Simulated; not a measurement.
Molecule: BNH₄, charge 0, multiplicity 3. SMILES of the parent species: NB
Geometry from a B3LYP-D3(BJ)/def2-TZVP optimisation:
```xyz
6

B     -0.7870    -0.0736    -0.2274
N      0.6269    -0.0138     0.0546
H     -1.4639    -0.5859     0.6735
H     -1.3479     1.0296    -0.2511
H      1.0217     0.4301     0.8798
H      1.3373    -0.4091    -0.5469
```
Charge 0, spin multiplicity 3.

Dipole moments at this geometry, in debye (magnitudes).

```
level                program  dipole (D)
-------------------  -------  ----------
BLYP/def2-TZVPD      unnamed        3.00
r2SCAN/def2-TZVPD    unnamed        3.16
BHLYP/def2-TZVPD     unnamed        3.45
HSE06/def2-TZVPD     unnamed        3.18
CCSD(T)/aug-cc-pVDZ  unnamed        3.30
```
